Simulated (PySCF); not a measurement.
What does the PBE0-D3(BJ)/def2-SVP structure of `[PH3+][BH2-]CCCl` look like in three dimensions?

```
atom  x, y, z in Å
P1     1.7522    0.4243    0.4008
B2     0.3703    0.3743   -0.9815
C3    -0.8655   -0.6099   -0.6467
C4    -1.6990   -0.2849    0.5691
Cl5   -0.7529   -0.4914    2.1023
H6     1.5835    1.1857    1.5790
H7     2.9561    0.9897   -0.0895
H8     2.2513   -0.7856    0.9422
H9     1.0490    0.0116   -1.9355
H10    0.0868    1.5659   -1.0656
H11   -0.5552   -1.6681   -0.5985
H12   -1.5452   -0.5437   -1.5175
H13   -2.5713   -0.9421    0.6911
H14   -2.0398    0.7599    0.5691
```

Any rigid rotation of these coordinates is as good. Atoms count from 1 in this order. Of the pairs four or more bonds apart, P1···Cl5 is among the closest relative to their van der Waals radii: 3.16 Å, 89 % of the sum of Bondi's values. P1 (phosphorus bonded to B and 3 H) is distorted tetrahedral (angles from 100.0° to 121.3°). B2 (four-coordinate boron) is distorted tetrahedral (angles from 99.6° to 115.4°).

Bonds between heavy atoms (Å): P1–B2 1.955, B2–C3 1.615, C3–C4 1.509, C4–Cl5 1.813.

Computed with PySCF 2.14.0, PBE0-D3(BJ)/def2-SVP geometry optimisation, gas phase.

Point group: C1 (no symmetry element, even within 0.4 Å). PBE0-D3(BJ)/def2-SVP frequencies: not computed here. The numbers are those of one conformer (P1–B2–C3–C4 63°, B2–C3–C4–Cl5 -67°).

Run time: the PBE0-D3(BJ)/def2-SVP geometry optimisation behind this (14 atoms in its input) took 40 s (wall time) on one thread of Arm Neoverse V2, with a peak memory of 0.5 GiB. The host was shared with other jobs, which can slow a run.
